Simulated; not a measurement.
Results of a calculation; reference values are marked as such.
W4+, configuration [Xe] 4f14 5d2. Code: a radial shooting solver on a logarithmic mesh with Libxc functionals. Model: Dirac Kohn-Sham, PBEsol, spin-unpolarised, spherical densities, point nucleus; open shells fill j = l - 1/2 first.

Unscreened Slater integrals over Kohn-Sham orbitals (eV). Large and small components are both included. Empty in this configuration: 5d5/2.

\begin{tabular}{lr}
integral & value \\ \hline
F0(5d3/2,5d3/2) & 14.969 \\
F2(5d3/2,5d3/2) & 7.9161 \\
F0(5d3/2,4f7/2) & 19.055 \\
F2(5d3/2,4f7/2) & 4.7322 \\
G3(5d3/2,4f7/2) & 1.6491 \\
G5(5d3/2,4f7/2) & 1.2849 \\
F0(5d3/2,4f5/2) & 19.086 \\
F2(5d3/2,4f5/2) & 4.6652 \\
G1(5d3/2,4f5/2) & 1.8253 \\
G3(5d3/2,4f5/2) & 1.6011 \\
F0(5d3/2,5p3/2) & 16.759 \\
F2(5d3/2,5p3/2) & 8.4957 \\
G1(5d3/2,5p3/2) & 10.379 \\
G3(5d3/2,5p3/2) & 6.4395 \\
F0(5d3/2,5d5/2) & 14.796 \\
F2(5d3/2,5d5/2) & 7.8244 \\
G2(5d3/2,5d5/2) & 7.8176 \\
G4(5d3/2,5d5/2) & 5.2115 \\
F0(4f7/2,4f7/2) & 41.186 \\
F2(4f7/2,4f7/2) & 19.883 \\
F4(4f7/2,4f7/2) & 12.537 \\
F6(4f7/2,4f7/2) & 9.0376 \\
F0(4f7/2,4f5/2) & 41.492 \\
F2(4f7/2,4f5/2) & 20.035 \\
F4(4f7/2,4f5/2) & 12.634 \\
G2(4f7/2,4f5/2) & 19.957 \\
G4(4f7/2,4f5/2) & 12.588 \\
G6(4f7/2,4f5/2) & 9.0750 \\
F0(4f7/2,5p3/2) & 23.923 \\
F2(4f7/2,5p3/2) & 7.5995 \\
G2(4f7/2,5p3/2) & 3.3045 \\
G4(4f7/2,5p3/2) & 2.6801 \\
F0(4f7/2,5d5/2) & 18.660 \\
F2(4f7/2,5d5/2) & 4.5214 \\
F4(4f7/2,5d5/2) & 2.1568 \\
G1(4f7/2,5d5/2) & 1.7545 \\
G3(4f7/2,5d5/2) & 1.5438 \\
G5(4f7/2,5d5/2) & 1.2068 \\
F0(4f5/2,4f5/2) & 41.805 \\
F2(4f5/2,4f5/2) & 20.193 \\
F4(4f5/2,4f5/2) & 12.736 \\
F0(4f5/2,5p3/2) & 23.981 \\
F2(4f5/2,5p3/2) & 7.5169 \\
G2(4f5/2,5p3/2) & 3.2016 \\
G4(4f5/2,5p3/2) & 2.6093 \\
F0(4f5/2,5d5/2) & 18.690 \\
F2(4f5/2,5d5/2) & 4.4565 \\
F4(4f5/2,5d5/2) & 2.1119 \\
G1(4f5/2,5d5/2) & 1.6843 \\
G3(4f5/2,5d5/2) & 1.4952 \\
G5(4f5/2,5d5/2) & 1.1717 \\
F0(5p3/2,5p3/2) & 19.569 \\
F2(5p3/2,5p3/2) & 10.589 \\
F0(5p3/2,5d5/2) & 16.500 \\
F2(5p3/2,5d5/2) & 8.2765 \\
G1(5p3/2,5d5/2) & 9.9707 \\
G3(5p3/2,5d5/2) & 6.1889 \\
F0(5d5/2,5d5/2) & 14.630 \\
F2(5d5/2,5d5/2) & 7.7444 \\
F4(5d5/2,5d5/2) & 5.1630 \\
\end{tabular}

The calculation behind this took 0.23 s of wall time on one thread (processor not recorded).
